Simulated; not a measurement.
Relaxation path of BH2(OH) (start shape: trigonal planar). Level of theory: Hartree-Fock/def2-TZVP, restricted as run.

```xyz
5

B      0.2204     0.3818     0.1758
H      1.3359     0.3818     0.1758
H     -0.3373     1.3478     0.1758
O     -0.5070    -0.8782     0.1758
H     -0.7120    -1.2332    -0.7033
```
Charge 0, spin multiplicity 1.

Energy above the end point at the optimiser's evaluations (trial steps that it rejected included):

| evaluation | kcal/mol |
|---|---|
| 1 | 21.36 |
| 2 | 18.07 |
| 4 | 13.71 |
| 5 | 13.39 |
| 6 | 13.33 |
| 8 | 12.58 |
| 9 | 10.69 |
| 11 | 2.99 |
| 12 | 0.57 |
| 13 | 1.14 |
| 15 | 0.00 |
| 16 | 0.00 |

Distances along the way (Å):

```json
[
 {"evaluation": "1", "B1–O4": "1.45", "B1–H3": "1.12", "B1–H2": "1.12"},
 {"evaluation": "4", "B1–O4": "1.38", "B1–H3": "1.20", "B1–H2": "1.20"},
 {"evaluation": "7", "B1–O4": "1.36", "B1–H3": "1.20", "B1–H2": "1.20"},
 {"evaluation": "10", "B1–O4": "1.34", "B1–H3": "1.20", "B1–H2": "1.20"},
 {"evaluation": "13", "B1–O4": "1.34", "B1–H3": "1.19", "B1–H2": "1.19"},
 {"evaluation": "16", "B1–O4": "1.34", "B1–H3": "1.20", "B1–H2": "1.19"}
]
```

Outcome: the intended bonds are there, in a shape that is trigonal planar; minimum (Cs).
